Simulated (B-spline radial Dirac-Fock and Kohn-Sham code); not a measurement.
**Scattering functions of Pa⁸⁶⁺**

System: the Pa⁸⁶⁺ ion, configuration [He] 2s2 2p1.

The run's input, task.json:

```json
{"items": [{
  "Z": 91,
  "q": 86,
  "cfg": [[1, 0, 2], [2, 0, 2], [2, 1, 1]],
  "A": 231,
  "rrms": 5.6995,
  "do": ["scatter"],
  "s": [0.0, 0.04, 0.05, 0.06, 0.07, 0.09, 0.11, 0.13, 0.16, 0.2, 0.24, 0.29, 0.36, 0.44, 0.54, 0.66, 0.8, 0.98, 1.2, 1.46, 1.79, 2.19, 2.68],
  "pz": [0, 0.1, 0.2, 0.3, 0.4, 0.5, 0.6, 0.8, 1.0, 1.2, 1.4, 1.6, 1.8, 2.0, 2.5, 3.0, 4.0, 5.0, 7.0, 10.0, 15.0, 20.0, 30.0, 40.0, 60.0, 100.0],
  "hv_scatter": [1000, 2000, 8047.8, 10000, 30000, 50000, 200000, 1000000]
}]}
```

Command: `python xray_run.py task.json out`

Method: Dirac-Fock densities. Computed with a B-spline atomic structure program. f₀ is the Fourier transform of the spherical electron density, S the Waller-Hartree incoherent function, and s = sin θ/λ. The electron scattering factor follows from the Mott-Bethe formula f_e = 0.023934 Å⁻¹·(Z − f₀)/s².

| s (Å⁻¹) | f₀ | S | f_e (Å) |
| --- | --- | --- | --- |
| 0 | 5.000 | 0.000 | – |
| 0.04 | 5.000 | 0.000 | 1286.454 |
| 0.05 | 5.000 | 0.000 | 823.332 |
| 0.06 | 5.000 | 0.000 | 571.759 |
| 0.07 | 5.000 | 0.001 | 420.068 |
| 0.09 | 4.999 | 0.001 | 254.116 |
| 0.11 | 4.999 | 0.002 | 170.111 |
| 0.13 | 4.999 | 0.002 | 121.796 |
| 0.16 | 4.998 | 0.004 | 80.405 |
| 0.2 | 4.997 | 0.005 | 51.460 |
| 0.24 | 4.995 | 0.008 | 35.737 |
| 0.29 | 4.993 | 0.012 | 24.477 |
| 0.36 | 4.989 | 0.018 | 15.884 |
| 0.44 | 4.984 | 0.027 | 10.634 |
| 0.54 | 4.976 | 0.040 | 7.061 |
| 0.66 | 4.964 | 0.059 | 4.727 |
| 0.8 | 4.948 | 0.087 | 3.218 |
| 0.98 | 4.922 | 0.129 | 2.145 |
| 1.2 | 4.884 | 0.192 | 1.431 |
| 1.46 | 4.829 | 0.279 | 0.968 |
| 1.79 | 4.747 | 0.410 | 0.644 |
| 2.19 | 4.630 | 0.592 | 0.431 |
| 2.68 | 4.462 | 0.842 | 0.288 |

f₀ starts at the number of electrons, 5. The sum of ⟨r²⟩ over the electrons is 0.01118 bohr². For an ion f_e diverges as s goes to zero, because of the net charge.
